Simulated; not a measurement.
Compare A (`OCO[SiH2]F`) with its isomer B (`OC[SiH](O)F`).

Calculated with an electronic-structure code (gas phase, PBE0-D4/def2-TZVP geometries, no zero-point term in ΔE). CCSD(T)/CBS is the MP2 limit (def2-TZVPP, def2-QZVPP) plus CCSD(T) − MP2 in def2-TZVPP, frozen cores. DFT in def2-TZVPP. B3LYP here is the variant with VWN-RPA as its local correlation; programs differ in this. Each species was taken in one conformer, which may not be the lowest.

A:

Z-matrix (Å, degrees):
```
C
O 1 1.406
O 1 1.390 2 112.8
H 1 1.095 2 106.2 3 123.1
H 1 1.093 2 110.0 3 -118.1
Si 2 1.633 1 125.6 3 48.3
H 3 0.962 1 108.9 2 69.7
F 6 1.596 2 110.1 1 54.9
H 6 1.478 2 112.9 1 -64.5
H 6 1.476 2 105.5 1 172.1
```

B:

Z-matrix (Å, degrees):
```
C
Si 1 1.875
O 1 1.432 2 108.0
H 1 1.097 2 113.5 3 -124.4
H 1 1.093 2 110.5 3 115.9
F 2 1.604 1 104.9 3 64.4
O 2 1.630 1 109.6 3 -53.8
H 2 1.477 1 116.8 3 -176.5
H 3 0.961 1 108.0 2 -70.1
H 7 0.961 2 115.7 1 34.5
```

**Question.** Which is lower in electronic energy at CCSD(T)/CBS, and by how much? (Estimate.)

**Answer.** The calculation gave: B, by 42.8 kJ/mol.

**Question.** Give E(B) − E(A) in kJ/mol with B3LYP, r2SCAN-D4, B3LYP-D4, CCSD(T)/def2-TZVPP, PBE-D4, MP2/def2-TZVPP, B2PLYP. (Estimate.)

**Answer.** The calculation gave: B3LYP -36.8, r2SCAN-D4 -41.9, B3LYP-D4 -38.1, CCSD(T)/def2-TZVPP -38.2, PBE-D4 -43.4, MP2/def2-TZVPP -41.6, B2PLYP -37.9. None reverses the order clearly.

Largest T1 diagnostic: 0.012.

In def2-TZVPP, CCSD(T) changes the Hartree–Fock value by −15.5 kJ/mol (the triples alone add −0.9 kJ/mol) and MP2 changes it by −18.9 kJ/mol.

Wall times of runs on species here (10 atoms): PBE-D4/def2-TZVPP single point (2 runs), 2 to 2.3 s each; PBE0-D4/def2-TZVPP single point (2 runs), 2.2 to 2.7 s each; r2SCAN-D4/def2-TZVPP single point (2 runs), 3.8 to 4.7 s each; MP2/def2-QZVPP single point (2 runs), 16 to 20 s each; PBE0-D4/def2-TZVP vibrational analysis, 91 s; CCSD(T)/def2-TZVPP single point (2 runs), 2 to 2.6 min each. They ran on 4 threads of Arm Neoverse V1 (where recorded). Some hosts were shared, and the program was a development build.
